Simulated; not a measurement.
Results of a calculation; reference values are marked as such.
Neutral arsenic, 33 electrons, occupied as [Ar] 3d10 4s2 4p2 5s1 (not the ground configuration). Code: a radial shooting solver on a logarithmic mesh with Libxc functionals. Model: Dirac Kohn-Sham, exchange-only B88, spin-unpolarised, spherical densities, finite nucleus; open shells fill j = l - 1/2 first; Fermi nuclear charge, rms radius 4.0968 fm.

Spin-orbit splittings of the eigenvalues, e(l+1/2) - e(l-1/2), with zeta = 2 splitting/(2l+1) and mean radii in bohr:

shell	occ.	splitting (eV)	zeta (eV)	<r> j=l-1/2	<r> j=l+1/2
2p	6	36.59	24.40	0.1746	0.1783
3p	6	5.032	3.355	0.6101	0.6208
3d	10	0.7296	0.2918	0.6756	0.6804
4p	2	0.3193	0.2128	2.360	2.405

Time and hardware: the run behind this needed 0.09 s (wall time) on one thread (processor not recorded).
